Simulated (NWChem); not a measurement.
```json
[
 {"": "A", "SMILES": "S[Se]S", "formula": "H2SeS2", "geometry optimised at": "PBE0/def2-SVP"},
 {"": "B", "SMILES": "[I][Pb][I]", "formula": "PbI2, singlet", "geometry optimised at": "PBE0/def2-SVP"},
 {"": "C", "SMILES": "[I][PbH]", "formula": "PbHI, singlet", "geometry optimised at": "PBE0/def2-SVP"},
 {"": "D", "SMILES": "[Zn]([SH])[SH]", "formula": "ZnH2S2", "geometry optimised at": "PBE0/def2-SVP"}
]
```

Q: Rank by lowest singlet excitation energy, lowest first, as NWChem gives it at B3LYP/def2-SVPD, TDA; def2 core potentials past Kr. Flexible species stand in one conformer each, which need not be the lowest.

A: C (2.29 eV), B (2.56 eV), A (3.95 eV), D (4.82 eV)
